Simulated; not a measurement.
Np4+, configuration [Hg] 5f3 6p5.5 7s0.5 (fractional occupations, a model configuration). Method: scalar-relativistic Kohn-Sham, PBEsol, spin-polarised, spherical densities, point nucleus; open shells are filled with parallel spins first (spin-orbit coupling, left out, can overturn this in heavy ions); computed with a radial shooting solver on a logarithmic mesh with Libxc functionals.

Unscreened Slater integrals over Kohn-Sham orbitals (eV). They are taken over the spin-up orbitals. Empty in this configuration: 6d.

| integral | value |
|---|---|
| F0(7s,7s) | 8.2897 |
| F0(7s,5f) | 10.273 |
| G3(7s,5f) | 0.79861 |
| F0(7s,6p) | 9.8317 |
| G1(7s,6p) | 1.1510 |
| F0(7s,6s) | 10.121 |
| G0(7s,6s) | 0.55637 |
| F0(7s,6d) | 9.1823 |
| G2(7s,6d) | 3.0355 |
| F0(5f,5f) | 19.607 |
| F2(5f,5f) | 9.8679 |
| F4(5f,5f) | 6.4592 |
| F6(5f,5f) | 4.7442 |
| F0(5f,6p) | 16.218 |
| F2(5f,6p) | 7.4808 |
| G2(5f,6p) | 5.0505 |
| G4(5f,6p) | 3.7560 |
| F0(5f,6s) | 18.247 |
| G3(5f,6s) | 5.9908 |
| F0(5f,6d) | 12.964 |
| F2(5f,6d) | 4.8226 |
| F4(5f,6d) | 2.6892 |
| G1(5f,6d) | 2.7050 |
| G3(5f,6d) | 2.1433 |
| G5(5f,6d) | 1.6526 |
| F0(6p,6p) | 14.580 |
| F2(6p,6p) | 8.0345 |
| F0(6p,6s) | 15.753 |
| G1(6p,6s) | 9.9342 |
| F0(6p,6d) | 12.208 |
| F2(6p,6d) | 6.1310 |
| G1(6p,6d) | 6.8005 |
| G3(6p,6d) | 4.3358 |
| F0(6s,6s) | 17.439 |
| F0(6s,6d) | 12.758 |
| G2(6s,6d) | 3.5549 |
| F0(6d,6d) | 10.860 |
| F2(6d,6d) | 5.9330 |
| F4(6d,6d) | 4.0427 |

Derived for the open shells (J is the average intra-shell exchange parameter used in DFT+U). 5f: F4/F2 = 0.655, F6/F2 = 0.481, J = (286 F2 + 195 F4 + 250 F6)/6435 = 0.8186 eV. 6p: J = F2/5 = 1.607 eV.

Time and hardware: the calculation behind this needed 0.48 s of wall time on one thread (processor not recorded).
